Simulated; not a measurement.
Species: Zn II. Configuration: [Ne] 3s2 3p5 3d10 4s1 4d1 (not the ground configuration). Method: scalar-relativistic Kohn-Sham, exchange-only B88, spin-polarised, spherical densities, finite nucleus; open shells are filled with parallel spins first; Fermi nuclear charge, rms radius 3.9283 fm; computed with a radial shooting solver on a logarithmic mesh with Libxc functionals.

Normalised radial functions P(r) = r R(r), r in bohr:

```
   r/bohr * 3p down, o 4s down (the largest magnitude, 1.28, reaches the edge; | marks zero, & curves that meet)
 0.001673                             &
 0.001932                             &
 0.002231                             *o
 0.002597                             *o
    0.003                             *o
 0.003464                             *o
 0.004001                             *o
 0.004658                             *o
 0.005379                             *o
 0.006212                             *o
 0.007175                             * o
 0.008352                             * o
 0.009646                             |*o
  0.01114                             |*o
  0.01287                             |*o
  0.01498                             |*o
   0.0173                             | *o
  0.01998                             | *o
  0.02307                             | *o
  0.02686                             |  &
  0.03102                             |  o*
  0.03582                             | o  *
  0.04137                             | o   *
  0.04778                             | o    *
  0.05562                             |o       *
  0.06423                             o         *
  0.07418                            o|           *
  0.08567                           o |            *
  0.09974                          o  |             *
   0.1152                         o   |             *
    0.133                         o   |             *
   0.1536                        o    |            *
   0.1788                         o   |         *
   0.2065                          o  |      *
   0.2385                           o | *
   0.2755                         *   o
   0.3207                  *          |  o
   0.3704            *                |    o
   0.4277       *                     |      o
    0.494    *                        |       o
   0.5751  *                          |      o
   0.6642   *                         |    o
    0.767     *                       | o
   0.8858         *                 o |
    1.023             *         o     |
    1.191                  *o         |
    1.375                o    *       |
    1.588              o         *    |
    1.835             o            *  |
    2.136              o             *|
    2.466                o           *|
    2.848                  o          *
     3.29                     o       *
     3.83                        o    *
    4.423                          o  *
    5.108                           o *
    5.899                            o*
    6.867                             &
    7.931                             &
    9.159                             &
    10.58                             &
    12.31                             &
    14.22                             &
    16.42                             &
```

3p down: eigenvalue -104.55 eV, 1 radial node at r = 0.249 bohr, <r> = 0.706 bohr, 90 % of the charge inside 1.09 bohr. 4s down (empty): eigenvalue -17.423 eV, 3 radial nodes at r = 0.0649, 0.269, 0.832 bohr, <r> = 2.15 bohr, 90 % of the charge inside 3.21 bohr.

Cost: the calculation behind this took 0.3 s of wall time on one thread (processor not recorded).
